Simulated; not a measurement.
Neutral tin, configuration [Kr] 4d10 5s2 5p(up 1.5, down 0.5) (fractional occupations, a model configuration).

All-electron calculation, scalar-relativistic Kohn-Sham, PBE, spin-polarised, spherical densities, finite nucleus; Fermi nuclear charge, rms radius 4.6519 fm. Program: a radial shooting solver on a logarithmic mesh with Libxc functionals.

Energy parts (hartree):
part                        energy
total                  -6177.04701
kinetic                 6448.95333
electron-nucleus      -14936.97287
Hartree                 2475.74015
exchange-correlation    -164.76762

Orbitals (lengths in bohr, moments of r in powers of bohr; <r^-3> diverges for s and p1/2; r(max) is where P^2 peaks; r(90%) holds 90 % of the orbital's charge):
orbital  occ.  eigenvalue (hartree)  <r^-3>   r(max)      <r>  r(90%)
1s up       1             -1066.185       -  0.01878  0.02906  0.0522
1s down     1             -1066.185       -  0.01878  0.02906  0.0522
2s up       1             -160.9566       -   0.1061   0.1255   0.194
2s down     1             -160.9565       -   0.1061   0.1255   0.194
2p up       3             -144.4956    4696  0.08494   0.1096   0.178
2p down     3             -144.4952    4696  0.08495   0.1096   0.178
3s up       1             -31.05949       -   0.3076   0.3394   0.499
3s down     1             -31.05904       -   0.3076   0.3394   0.499
3p up       3             -25.67958   869.5   0.3009   0.3377   0.507
3p down     3             -25.67906   869.5   0.3010   0.3377   0.507
3d up       5             -17.39673   119.6   0.2511   0.3146   0.496
3d down     5             -17.39627   119.6   0.2511   0.3146   0.496
4s up       1              -4.92054       -   0.7456   0.8186    1.18
4s down     1              -4.91949       -   0.7456   0.8186    1.18
4p up       3              -3.29548   156.4   0.7884   0.8860    1.30
4p down     3              -3.29433   156.5   0.7885   0.8857    1.30
4d up       5              -0.94954   14.52   0.8869    1.101    1.72
4d down     5              -0.94653   14.58   0.8867    1.097    1.71
5s up       1              -0.39694       -    2.022    2.402    3.57
5s down     1              -0.37510       -    2.006    2.391    3.56
5p up     1.5              -0.14583   9.154    2.566    3.225    4.96
5p down   0.5              -0.12244   9.078    2.554    3.280    5.10

The highest occupied level is 5p down at -3.332 eV. The spin density at the nucleus is -0.9295 e/bohr^3 (1s -0.0636, 2s 0.0241, 3s 0.0107, 4s 0.0396, 5s -0.9402). The electron density at the nucleus is 1.966e+05 e/bohr^3 (large components only).

Time and hardware: the calculation behind this took 0.19 s of wall time on one thread (processor not recorded).
